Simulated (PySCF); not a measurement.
## Computed structure and properties of Au2O(CH3)4

System: Au2O(CH3)4 (singlet); start: template (C2v). Method: PySCF 2.14.0, RKS r2SCAN, Au def2-SVP with ECP60, O def2-SVP, C def2-SVP, H def2-SVP; non-relativistic Hamiltonian with scalar-relativistic core potentials where named; density fitting; no spin-orbit coupling.

Input of the relaxation:

```python
mol = gto.M(atom='''
Au    -0.00000     0.00000     1.70280
Au     0.00000    -0.00000    -1.70280
O     -0.00000     0.00000     0.00000
C      0.00000     1.69290     2.75840
H      0.00000     2.54490     2.07850
H     -0.89000     1.72930     3.38660
H      0.89000     1.72930     3.38660
C     -0.00000    -1.69290     2.75840
H     -0.00000    -2.54490     2.07850
H      0.89000    -1.72930     3.38660
H     -0.89000    -1.72930     3.38660
C      0.00000     1.69290    -2.75840
H      0.00000     1.45740    -3.82260
H     -0.89000     2.27300    -2.51460
H      0.89000     2.27300    -2.51460
C     -0.00000    -1.69290    -2.75840
H     -0.00000    -1.45740    -3.82260
H      0.89000    -2.27300    -2.51460
H     -0.89000    -2.27300    -2.51460''',
    basis={'Au': 'def2-SVP', 'O': 'def2-SVP', 'C': 'def2-SVP', 'H': 'def2-SVP'},
    ecp={'Au': 'def2-SVP'},
    charge=0, spin=0)
mf = dft.RKS(mol, xc='R2SCAN')
mf.grids.atom_grid = (50, 194)
mf = mf.density_fit()  # fitting sets: Au def2-universal-JKFIT, O def2-universal-JKFIT, C def2-universal-JKFIT, H def2-universal-JKFIT
mf.conv_tol = 1e-08; mf.max_cycle = 55
mf.kernel(dm0)  # dm0: converged density of the start geometry
# quasi-Newton relaxation in Cartesian coordinates to a largest gradient under 0.00045 Eh/bohr, steps kept in the point group
```

Run from Python with OMP_NUM_THREADS=4; the lines above give its settings. Where DIIS fails, smearing, a level shift and second-order steps follow.
It took 6.2 min on 4 threads of Arm Neoverse V1, with other jobs on the host, from the converged density of the start.

Course of the relaxation:

```
step  energy above end (eV)  largest force component within the symmetry (eV/Å)
   0                 3.6355                                               7.734
   1                 1.8575                                               2.382
   2                 1.2618                                               1.103
   3                 1.0180                                               0.423
   4                 0.9290                                               0.262
   5                 0.8820                                               0.395
   6                 0.8269                                               0.490
   7                 0.7409                                               0.507
  14                 0.0174                                               0.339
  15                 0.0026                                               0.107
  16                 0.0011                                               0.060
  17                 0.0001                                               0.051
  18                 0.0001                                               0.024
  19                 0.0000                                               0.007
```
(The steps between are left out.)

Relaxed geometry (C2v):

```xyz
19

Au    0.0000    0.0000    1.2597
Au    0.0000    0.0000   -2.5990
O     0.0000    0.0000   -0.6796
C     0.0000    1.3939    2.7662
H     0.0000    2.3619    2.2420
H    -0.9056    1.2813    3.3777
H     0.9056    1.2813    3.3777
C     0.0000   -1.3939    2.7662
H     0.0000   -2.3619    2.2420
H     0.9056   -1.2813    3.3777
H    -0.9056   -1.2813    3.3777
C     0.0000    2.1099   -2.6708
H     0.0000    2.4301   -3.7310
H    -0.8960    2.5177   -2.1763
H     0.8960    2.5177   -2.1763
C     0.0000   -2.1099   -2.6708
H     0.0000   -2.4301   -3.7310
H     0.8960   -2.5177   -2.1763
H    -0.8960   -2.5177   -2.1763
```

```json
{"contact": "Au2–O3 (O)", "Å": "1.919"}
{"contact": "Au1–C4 (CH3)", "Å": "2.052"}
{"contact": "Au1–C8 (CH3)", "Å": "2.052"}
{"contact": "Au2–C12 (CH3)", "Å": "2.111"}
{"contact": "Au2–C16 (CH3)", "Å": "2.111"}
```

On the finer grid (75, 302):

The HOMO is -5.07 eV, the LUMO is -4.32 eV and the dipole about the centre of mass is 3.02 D. The set of Mulliken populations of Au1 outside the core potential is s 2.94, p 6.32, d 9.32, f 0.02 and the D3(BJ) dispersion energy (not in the energies) is -0.138 eV.

| atom | Mulliken (e) | Löwdin (e) | spin (e) |
| --- | --- | --- | --- |
| Au1 | 0.41 | 0.20 | 0.00 |
| Au2 | 0.49 | 0.28 | 0.00 |
| O3 | -0.59 | -0.25 | 0.00 |
| C4 | -0.27 | -0.11 | 0.00 |
| H5 | 0.11 | 0.06 | 0.00 |
| H6 | 0.09 | 0.05 | 0.00 |
| H7 | 0.09 | 0.05 | 0.00 |
| C8 | -0.27 | -0.11 | 0.00 |
| H9 | 0.11 | 0.06 | 0.00 |
| H10 | 0.09 | 0.05 | 0.00 |
| H11 | 0.09 | 0.05 | 0.00 |
| C12 | -0.34 | -0.27 | 0.00 |
| H13 | 0.05 | 0.03 | 0.00 |
| H14 | 0.06 | 0.03 | 0.00 |
| H15 | 0.06 | 0.03 | 0.00 |
| C16 | -0.34 | -0.27 | 0.00 |
| H17 | 0.05 | 0.03 | 0.00 |
| H18 | 0.06 | 0.03 | 0.00 |
| H19 | 0.06 | 0.03 | 0.00 |

The gap is small, and the closed shell wasn't tested for a lower spin-broken solution.

No frequency check is given here. The steps kept the symmetry C2v of the start, so a lower state may lie off it.

Rigid scan of O along the line from its metal, all other atoms held (where the atom bridges, its other bond changes as well):

(distance to O3 (Å), energy (eV)): (1.62, 1.988), (1.72, 0.777), (1.82, 0.178), (1.92, 0.000), (2.02, 0.172), (2.12, 0.715), (2.22, 1.773), (2.37, 5.011)

Taking off one CH3 (charge -1, singlet; the rest: singlet) in vacuum, both parts rigid, costs 11.43 eV; the small basis without counterpoise inflates it. Most of it is the attraction of opposite charges; other ways to part are cheaper, and one spin state was tried for the rest.

Rigid scan of CH3 along the line from its metal, all other atoms held (where the atom bridges, its other bond changes as well):

distance to C4 (Å), energy (eV) and a bar:
```
     1.75      1.139 ################
     1.85      0.422 ######
     1.95      0.087 #
     2.05      0.000 
     2.15      0.068 #
     2.25      0.229 ###
     2.45      0.681 #########
     2.75      1.400 ###################
     3.15      2.162 ##############################
```

One start shape was tried, so this needn't be the lowest isomer.
